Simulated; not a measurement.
Species: Cf II. Configuration: [Rn] 5f9 7s1 7p1 (not the ground configuration).

Method: scalar-relativistic Kohn-Sham, PBE, spin-unpolarised, spherical densities, finite nucleus; Fermi nuclear charge, rms radius 5.84 fm (estimated from 0.836 A^(1/3) + 0.57 fm); computed with a radial shooting solver on a logarithmic mesh with Libxc functionals.

Energy parts (eV):
total: -895592.08
kinetic: 1082575.82
electron-nucleus: -2292798.40
Hartree: 329032.46
exchange-correlation: -14401.97

Orbitals (lengths in bohr, moments of r in powers of bohr; <r^-3> diverges for s and p1/2):
orbital,occ.,eigenvalue (eV),<r^4>,<r^-3>,<r^2>,<r>
1s,2,-135500.8,1.389e-07,-,0.0002180,0.01240
2s,2,-25982.48,0.00001841,-,0.003227,0.05199
2p,6,-21082.76,0.00001794,62450,0.002991,0.04935
3s,2,-6702.234,0.0006471,-,0.02069,0.1343
3p,6,-5361.601,0.0008122,15530,0.02278,0.1400
3d,10,-4307.631,0.0006330,1623,0.01908,0.1278
4s,2,-1779.574,0.01265,-,0.09418,0.2889
4p,6,-1342.654,0.01816,4223,0.1119,0.3140
4d,10,-941.3521,0.02240,407.2,0.1211,0.3247
4f,14,-530.3866,0.02334,93.38,0.1158,0.3156
5s,2,-416.4294,0.2101,-,0.3881,0.5893
5p,6,-277.2467,0.3533,1071,0.4986,0.6666
5d,10,-141.2882,0.6856,86.44,0.6757,0.7715
5f,9,-17.9016,5.199,10.25,1.566,1.134
6s,2,-69.5594,4.944,-,1.856,1.289
6p,6,-36.5941,12.77,168.6,2.918,1.611
7s,1,-11.7272,231.3,-,12.53,3.345
7p,1,-6.6908,772.6,16.94,22.88,4.523

The highest occupied level is 7p at -6.691 eV. Summed over all electrons, <r^2> = 85.34 bohr^2, which gives a Langevin (diamagnetic) susceptibility term of -67.6 x 10^-6 cm^3/mol. The density falls to 0.001 e/bohr^3 at r = 5.06 bohr. The electron density at the nucleus is 1.149e+07 e/bohr^3 (large components only).

Cost: the calculation behind this took 0.18 s of wall time on one thread (processor not recorded).
